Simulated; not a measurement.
Consider the substitution at a C–C bond: `C[CH2][Zn][F]` + `[CH3][GeH]([OH])[SeH]` → `C[O][GeH]([CH3])[SeH]` + `[CH3][Zn][F]`.

Program: an electronic-structure code. Geometries: PBE0-D4/def2-TZVP. ΔE: electronic, gas phase. CCSD(T)/CBS adds triple-zeta CCSD(T) − MP2 to the extrapolated MP2 energy (def2 sets, frozen cores). Functionals use def2-TZVPP. B3LYP here is the variant with VWN-RPA as its local correlation; programs differ in this. For Ge, Se outer-core shells are correlated without core-valence functions, which leaves a few kJ/mol of doubt a bond. Scalar relativity is left out up to krypton. One conformer a species, not always the lowest.

Task: Is it downhill or uphill in electronic energy at CCSD(T)/CBS, and by how much? (Estimate.)

Result: The calculation gave: Uphill: ΔE = +39.0 kJ/mol.

Task: What do these levels give: ωB97X-V, ωB97M-V, B2PLYP, PBE, r2SCAN, B3LYP, HF/def2-TZVPP, CCSD/def2-TZVPP, HF/def2-QZVPP, SCS-MP2/def2-QZVPP, HF/CBS(def2), MP2/CBS(def2)? (An estimate is asked.)

Result: Computed: ωB97X-V 34.3, ωB97M-V 36.3, B2PLYP 37.5, PBE 40.5, r2SCAN 38.2, B3LYP 37.2, HF/def2-TZVPP 33.1, CCSD/def2-TZVPP 36.9, HF/def2-QZVPP 32.8, SCS-MP2/def2-QZVPP 39.4, HF/CBS(def2) 32.8, MP2/CBS(def2) 43.0 kJ/mol.

Largest T1 diagnostic among the species: 0.016.

In def2-TZVPP, CCSD(T) changes the Hartree–Fock value by +3.5 kJ/mol (the triples alone add −0.4 kJ/mol) and MP2 changes it by +7.5 kJ/mol. The D4 term adds −4.1 kJ/mol with B3LYP and −2.6 kJ/mol with PBE0; it sums over pairs of atoms, weighted by their polarisabilities, and B3LYP, whose exchange is more repulsive, gets the larger term.

Wall times of runs on species here (6 to 13 atoms): PBE0-D4/def2-TZVPP single point (4 runs), 0.75 to 15 s each on 2 to 4 threads, plus one NVIDIA H100 GPU for one of the runs; CCSD(T)/def2-TZVPP single point (2 runs), 23 s to 4.4 min each on 2 to 4 threads, plus one NVIDIA H100 GPU for one of the runs. They ran on various AMD EPYC, Arm Neoverse and Intel Xeon processors. The hosts and some GPUs were shared, so the times are rough. The program was a development build.
